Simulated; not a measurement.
Results of a calculation; reference values are marked as such.
Trend from Rf to Hs: ionisation energy by Delta-SCF between NIST ground configurations, and size. Level of theory: Dirac Kohn-Sham, PBE, spin-unpolarised, spherical densities, point nucleus; open shells fill j = l - 1/2 first (a radial shooting solver on a logarithmic mesh with Libxc functionals).

species      configuration  IE (eV)  NIST (eV)       kind  -e(HOMO) (eV)  outermost  <r> outermost (bohr)
Rf       [Rn] 5f14 6d2 7s2    5.980       6.02     theory  2.386 (6d3/2)      7s1/2                  3.31
Db       [Rn] 5f14 6d3 7s2    7.022        6.8     theory  3.186 (6d3/2)      7s1/2                  3.16
Sg       [Rn] 5f14 6d4 7s2    8.024        7.8  semi-emp.  3.964 (6d3/2)      7s1/2                  3.03
Bh       [Rn] 5f14 6d5 7s2    7.437        7.7  semi-emp.  3.403 (6d5/2)      7s1/2                  2.90
Hs       [Rn] 5f14 6d6 7s2    8.358        7.6  semi-emp.  4.122 (6d5/2)      7s1/2                  2.79

Reference values: NIST Atomic Spectra Database (exp. = measured, semi-emp. = semi-empirical, theory = theoretical value adopted there). Spin polarisation and multiplet splitting are left out, so open shells lie too high by an amount that depends on their filling.

Beside tabulated values, note that spin-unpolarised runs miss the spin-polarisation part of the exchange energy of open shells.

Time and hardware: 10 timed runs behind this needed 0.25 to 0.28 s of wall time each (median 0.26 s), on one thread (processor not recorded).
